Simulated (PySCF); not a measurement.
F4Ti, triplet, geometry from GFN2-xTB (such geometries of metal compounds can be far from the true shape) (an excited state: Ti(IV) is d0, and the ground state is a closed-shell singlet) (core potentials on Ti).

The PySCF input:
```python
from pyscf import gto, scf, dft

mol = gto.M(
    atom='''
Ti   -0.00000000   -0.00000000   -0.00000000
F     1.25633748    0.24806843   -1.23212847
F     1.13924286   -0.58019840    1.23432488
F    -1.27182203   -0.37572621   -1.18294586
F    -1.12375831    0.70785618    1.18074945
''',
    basis='lanl2dz',
    ecp={'Ti': 'lanl2dz'},
    spin=2,
    verbose=4,
)

mf = dft.UKS(mol)
mf.xc = 'pbe'
mf = mf.density_fit(auxbasis='def2-universal-jkfit')
mf.kernel()
```

Q: What does this run give for the HOMO energy, total energy, <S^2>, number of basis functions, nuclear repulsion energy, Mulliken (on the basis functions themselves) charges in atom order?

A: 
- HOMO energy = -5.27 eV
- total energy = -457.2566 Eh
- <S^2> = 2.002
- number of basis functions = 58
- nuclear repulsion energy = 219.5350 Eh
- Mulliken (on the basis functions themselves) charges in atom order = Ti1 1.01, F2 -0.25, F3 -0.25, F4 -0.25, F5 -0.25

These values belong to the triplet on which the SCF converged, not to the singlet ground state. It isn't shown to be the lowest triplet. The HOMO is that of the majority spin.

Q: Roughly what does it cost on one core?

A: around 13 core-seconds (rough).
